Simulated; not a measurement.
The thorium ion Th+, configuration [Rn] 6d1 7s2. Method: scalar-relativistic Kohn-Sham, Slater X-alpha with alpha = 0.578, spin-polarised, spherical densities, finite nucleus; open shells are filled with parallel spins first (spin-orbit coupling, left out, can overturn this in heavy ions); Fermi nuclear charge, rms radius 5.7848 fm; computed with a radial shooting solver on a logarithmic mesh with Libxc functionals.

Unscreened Slater integrals over Kohn-Sham orbitals (eV). They are taken over the spin-up orbitals.

\begin{tabular}{lr}
integral & value \\ \hline
F0(6d,6d) & 8.2928 \\
F2(6d,6d) & 4.3733 \\
F4(6d,6d) & 2.9038 \\
F0(6d,7s) & 7.0962 \\
G2(6d,7s) & 2.7251 \\
F0(6d,6p) & 9.7865 \\
F2(6d,6p) & 4.5048 \\
G1(6d,6p) & 4.7276 \\
G3(6d,6p) & 2.9682 \\
F0(6d,6s) & 10.176 \\
G2(6d,6s) & 2.2416 \\
F0(7s,7s) & 6.4403 \\
F0(7s,6p) & 7.8213 \\
G1(7s,6p) & 0.81379 \\
F0(7s,6s) & 8.0153 \\
G0(7s,6s) & 0.35363 \\
F0(6p,6p) & 12.970 \\
F2(6p,6p) & 7.0857 \\
F0(6p,6s) & 14.136 \\
G1(6p,6s) & 8.8394 \\
F0(6s,6s) & 15.852 \\
\end{tabular}

Derived for the open shells (J is the average intra-shell exchange parameter used in DFT+U). 6d: Racah B = F2/49 - 5 F4/441 = 0.05633 eV, C = 35 F4/441 = 0.2305 eV, C/B = 4.09, F4/F2 = 0.664, J = (F2 + F4)/14 = 0.5198 eV.

Cost: the calculation behind this needed 0.63 s (wall time) on one thread (processor not recorded).
